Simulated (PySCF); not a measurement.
In(H)(Cl)2(MeCN) (C2H4Cl2InN), SMILES N#CC.[Cl][InH][Cl] (of its parts, which are bonded in the computed structure), neutral, multiplicity 1.

The structure is a stationary point at PBE0-D3(BJ)/def2-SVP. The structure was generated by enumeration; whether it is a known compound was not checked. The def2 effective core potentials stand for the cores of In; spin–orbit coupling is left out.

Calculation: M06-2X/def2-TZVP run with PySCF.

Isolated molecule, no solvent.

Problem. Estimate the frontier levels, gap, dipole moment and polarisability. (The exact figures need the calculation; the answer reports its results.)

Solution. 
- highest occupied level: -9.24 eV
- lowest empty level: -0.08 eV
- orbital gap: 9.16 eV
- dipole moment: 8.44 D
- quadrupole, principal values (traceless, Buckingham form, about the centre of nuclear charge): -24.46, -13.38, 37.83 D·Å
- mean static polarisability: 86.5 bohr³ (12.82 Å³)
- polarisability, principal values: 77.7, 87.2, 94.8 bohr³
